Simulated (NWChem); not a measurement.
Molecule: GaNH₄Cl₂; SMILES of its parts N.[GaH]([Cl])[Cl]

```xyz
8

Ga    -0.0903     0.5354     0.0136
H     -0.3617     2.0546     0.2250
Cl     0.7961    -0.6196     1.6467
Cl     0.5272    -0.1651    -1.9650
N     -1.9403    -0.4572     0.0265
H     -2.7657     0.1272     0.1615
H     -2.0273    -0.9474    -0.8662
H     -1.9050    -1.1536     0.7739
```
Atoms are numbered in this order, from 1.

Results from NWChem. Geometry: optimised at PBE0/def2-SVP. Vzz is the largest principal value of the second derivative of the potential at the nucleus (NWChem prints the opposite sign); η is the asymmetry. Non-relativistic.

Problem. Predict the results for B3LYP/cc-pVTZ. Quantities: Vzz Ga1 (a.u.); η Ga1; Vzz Cl4 (a.u.); η Cl4; Vzz N5 (a.u.); η N5.

Solution. Vzz Ga1 (a.u.): -1.320
η Ga1: 0.79
Vzz Cl4 (a.u.): 1.644
η Cl4: 0.12
Vzz N5 (a.u.): -0.552
η N5: 0.08
